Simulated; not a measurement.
Input (HSE06/def2-TZVPD):

Input:
```yaml
crystal:
  periodic: [false, false, false]
  atoms:
    - {symbol: Au, position_ang: [-0.00000000, -0.00000000, -0.43695199]}
    - {symbol: Cl, position_ang: [0.00000000, 0.00000000, 2.03054158]}
basis:
  gaussian:
    orbitals: def2-TZVPD
hamiltonian:
  xc: {name: HSE06}
total_charge: -1
magnetization: {spin_polarized: true, initial_magnetization: 1}
output: {forces: true}
```

End of the output:

```
integrals: 0.03 GiB planned
719 factors; their error is unknown
integrals: 0.06 GiB planned
55 factors; integrals over basis functions are off by at most 7.8e-5 eV
mean field: 0.36 GiB planned
mean field evaluation 1: about -16211.9151 eV, gradient 2.5e1 eV
mean field evaluation 2: about -16209.0442 eV, gradient 3.9e1 eV
mean field evaluation 4: about -16214.4070 eV, gradient 2.0e0 eV
mean field evaluation 8: about -16214.4942 eV, gradient 7.2e-2 eV
mean field evaluation 16: about -16214.4943 eV, gradient 5.4e-5 eV
mean field -16214.49425191 eV, -595.8716731787 hartree, gradient 5.4e-5 eV, S^2 0.754651; 0 other end points of the search recorded, 0 dependent functions left out
the calculation of the forces begins
reference -16214.49428735 eV, -595.8716744810 hartree; 19, 18 occupied and 70, 71 virtual orbitals, 719 factors
Total energy: -16214.49428735 eV, -595.8716744810 hartree
Atom 0 at    -0.000000    -0.000000    -0.436952 Å, force     0.000000     0.000000     0.252650 eV/Å
Atom 1 at     0.000000     0.000000     2.030542 Å, force    -0.000000     0.000000    -0.252650 eV/Å
Dipole moment:     0.000000    -0.000000    -0.697225 e Å
```

The spin state was set by rule; other spins were not relaxed.
